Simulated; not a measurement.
Consider the redistribution: `BB(C)[SiH2]F` + `[SeH][SnH3]` → `BB[SiH2]F` + `[CH3][SnH2][SeH]`.

Computed with an electronic-structure code on PBE0-D4/def2-TZVP structures; ΔE is electronic, products minus reactants. CBS: MP2 limit from def2 TZ/QZ plus the TZ coupled-cluster correction, frozen cores. Functionals use def2-TZVPP. Elements past krypton have def2 core potentials. For Se, Sn outer-core shells are correlated without core-valence functions, which leaves a few kJ/mol of doubt a bond. Scalar relativity is left out up to krypton. One conformer a species, not always the lowest.

Task: Is it downhill or uphill in electronic energy at CCSD(T)/CBS, and by how much? (Estimate.)

Result: Computed: Uphill: ΔE = +0.04 eV.

Task: What do these levels give: r2SCAN-D4, PBE0-D4, B2PLYP, r2SCAN, HF/def2-TZVPP, MP2/def2-TZVPP, CCSD(T)/def2-TZVPP, HF/def2-QZVPP, MP2/def2-QZVPP, HF/CBS(def2), MP2/CBS(def2), CCSD/CBS(def2)? (Estimate.)

Result: the program gave: r2SCAN-D4 0.15, PBE0-D4 0.17, B2PLYP 0.09, r2SCAN 0.15, HF/def2-TZVPP 0.07, MP2/def2-TZVPP 0.04, CCSD(T)/def2-TZVPP 0.08, HF/def2-QZVPP 0.06, MP2/def2-QZVPP 0.02, HF/CBS(def2) 0.06, MP2/CBS(def2) 0.01, CCSD/CBS(def2) 0.04 eV.

Largest T1 diagnostic among the species: 0.014.

Wall times of runs on species here (6 to 12 atoms): PBE0-D4/def2-TZVPP single point (4 runs), 1.4 to 3.4 s each; PBE0-D4/def2-TZVP vibrational analysis (3 runs), 37 s to 2.1 min each. They ran on 2 to 4 threads of Arm Neoverse V1 (where recorded). Some hosts were shared, so the times are rough. The program was a development build.
